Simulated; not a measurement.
Reaction (substitution at a C–N bond): `C=C(Br)N[SiH3]` + HCl → `C=C(Cl)Br` + `N[SiH3]`

Program: an electronic-structure code. Geometries: PBE0-D4/def2-TZVP. ΔE: electronic, gas phase. CCSD(T)/CBS adds triple-zeta CCSD(T) − MP2 to the extrapolated MP2 energy (def2 sets, frozen cores). This one scheme is used for every species. Functionals use def2-TZVPP. B3LYP here is the variant with VWN-RPA as its local correlation; programs differ in this. For Br outer-core shells are correlated without core-valence functions, which leaves a few kJ/mol of doubt a bond. Scalar relativity is left out up to krypton. One conformer a species, not always the lowest.

Is it downhill or uphill in electronic energy at CCSD(T)/CBS, and by how much? (Estimate.)

Computed: Uphill: ΔE = +8.1 kcal/mol.

What do these levels give: PBE0-D4, B3LYP-D4, B2PLYP, B3LYP, CCSD/def2-TZVPP, CCSD/CBS(def2)? (Estimate.)

The calculation gave: PBE0-D4 9.1, B3LYP-D4 9.0, B2PLYP 7.8, B3LYP 7.3, CCSD/def2-TZVPP 8.7, CCSD/CBS(def2) 8.1 kcal/mol.

Largest T1 diagnostic among the species: 0.010.

The D4 term adds +1.7 kcal/mol with B3LYP and +1.0 kcal/mol with PBE0; it sums over pairs of atoms, weighted by their polarisabilities, and B3LYP, whose exchange is more repulsive, gets the larger term. From PBE to PBE0 (25 % exact exchange), in def2-TZVPP and without D4, ΔE moves by +0.8 kcal/mol.

Wall-clock times of runs on species here (2 to 11 atoms): PBE0-D4/def2-TZVPP single point (4 runs), 0.2 to 4.9 s each; PBE0-D4/def2-TZVP vibrational analysis (3 runs), 1.5 to 54 s each. They ran on 2 to 4 threads of Arm Neoverse V1 or Arm Neoverse V2 (where recorded). Some hosts were shared with other jobs. The program was a development build.
